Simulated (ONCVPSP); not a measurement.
## Logarithmic derivatives: Cr (Z = 24), ONCV

ONCVPSP 4.0.1 input, shortened (lines: element, Z, core and valence counts, functional; n l f; lmax; l rc ep ncon nbas qcut; lloc lpopt rc5 dvloc0; l nproj debl; icmod fcfact rcfact), PBE, scalar-relativistic:

```
  Cr 24.00    3    4        4      upf
    1    0    2.00
    2    0    2.00
    2    1    6.00
    3    0    2.00
    3    1    6.00
    3    2    5.00
    4    0    1.00
    2
    0    1.25    0.00    4    7    7.30
    1    1.20    0.00    4    8   13.50
    2    1.55    0.00    4    8    8.30
    4    2    0.85    3.00
    0    2    1.10
    1    2    3.00
    2    2    1.30
    0    0.00    0.00
```

The phase is arctan(r·R′/R) of the radial function R(r), unwrapped; energies in Ha, scanned from -4 to 5 Ha. A pole is an energy at which the radial function vanishes at the test radius. The pseudo phase is shifted by a multiple of π to meet the all-electron one at the reference energy, and phase errors are pseudo minus all-electron; the curves can meet again beyond the range given. Levels narrower than the energy grid can be missing from the lists of poles.

Task: For each channel, where are the poles, and over which energies does the pseudopotential scatter like the atom?

Result:

```json
{"channel": "s", "radius (bohr)": "1.27", "reference energy (Ha)": "-0.15", "poles, all-electron": "-1.38", "poles, pseudo": "-1.38", "unbroken range about the reference energy with phases within 0.05 rad": "the whole range", "phase error 1 Ha above the reference energy (rad)": "-0.000"}
{"channel": "p", "radius (bohr)": "1.22", "reference energy (Ha)": "-1.67", "poles, all-electron": "0.15", "poles, pseudo": "0.15", "unbroken range about the reference energy with phases within 0.05 rad": "the whole range", "phase error 1 Ha above the reference energy (rad)": "-0.000"}
{"channel": "d", "radius (bohr)": "1.58", "reference energy (Ha)": "-0.11", "poles, all-electron": "0.63", "poles, pseudo": "0.63", "unbroken range about the reference energy with phases within 0.05 rad": "the whole range", "phase error 1 Ha above the reference energy (rad)": "+0.000"}
```

Phases in the s channel:

| E (Ha) | all-electron | pseudo |
| --- | --- | --- |
| -3.98 | 0.033 | 0.033 |
| -3.74 | -0.324 | -0.324 |
| -3.50 | -0.656 | -0.656 |
| -3.26 | -0.913 | -0.913 |
| -3.02 | -1.097 | -1.097 |
| -2.78 | -1.228 | -1.228 |
| -2.54 | -1.324 | -1.324 |
| -2.30 | -1.397 | -1.397 |
| -2.06 | -1.455 | -1.455 |
| -1.82 | -1.502 | -1.502 |
| -1.58 | -1.542 | -1.542 |
| -1.34 | -1.577 | -1.577 |
| -1.10 | -1.608 | -1.608 |
| -0.86 | -1.636 | -1.636 |
| -0.62 | -1.662 | -1.662 |
| -0.38 | -1.687 | -1.687 |
| -0.14 | -1.711 | -1.711 |
| 0.10 | -1.735 | -1.735 |
| 0.34 | -1.759 | -1.759 |
| 0.58 | -1.784 | -1.784 |
| 0.82 | -1.810 | -1.810 |
| 1.06 | -1.838 | -1.838 |
| 1.30 | -1.868 | -1.868 |
| 1.54 | -1.901 | -1.902 |
| 1.78 | -1.939 | -1.939 |
| 2.02 | -1.982 | -1.982 |
| 2.26 | -2.031 | -2.031 |
| 2.50 | -2.090 | -2.090 |
| 2.74 | -2.161 | -2.161 |
| 2.98 | -2.247 | -2.248 |
| 3.22 | -2.355 | -2.357 |
| 3.46 | -2.490 | -2.493 |
| 3.70 | -2.659 | -2.663 |
| 3.94 | -2.862 | -2.868 |
| 4.18 | -3.092 | -3.100 |
| 4.42 | -3.330 | -3.340 |
| 4.66 | -3.551 | -3.561 |
| 4.90 | -3.740 | -3.749 |

The ONCVPSP run behind this took 4.1 s (wall time) on one thread (processor not recorded).
